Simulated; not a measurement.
Sn+, configuration [Kr] 4d9.75 5s2 5p1 6s0.25 (fractional occupations, a model configuration). Method: Dirac Kohn-Sham, PBE, spin-unpolarised, spherical densities, point nucleus; open shells fill j = l - 1/2 first; computed with a radial shooting solver on a logarithmic mesh with Libxc functionals.

Normalised radial functions P(r) = r R(r) (large component), r in bohr:

```
   r/bohr * 4p1/2 (the largest magnitude, 1.21, reaches the edge; | marks zero)
 0.001007                             *
 0.001376                             *
  0.00188                             *
 0.002568                             *
 0.003508                             *
 0.004793                             *
 0.006548                             |*
 0.008946                             |*
  0.01222                             | *
   0.0167                             |  *
  0.02281                             |    *
  0.03116                             |      *
  0.04257                             |        *
  0.05816                             |         *
  0.07945                             |        *
   0.1085                             |   *
   0.1483                        *    |
   0.2026                *            |
   0.2768               *             |
   0.3781                          *  |
   0.5166                             |              *
   0.7057                             |                          *
   0.9641                             |                       *
    1.317                             |            *
    1.799                             |    *
    2.458                             |*
    3.358                             *
    4.588                             *
    6.268                             *
    8.563                             *
     11.7                             *
    15.98                             *
```

4p1/2: eigenvalue -105.48 eV, 2 radial nodes at r = 0.126, 0.397 bohr, <r> = 0.864 bohr, 90 % of the charge inside 1.27 bohr.

The calculation behind this took 0.21 s (wall time) on one thread of Arm Neoverse N1. The host was shared, so the time is rough.
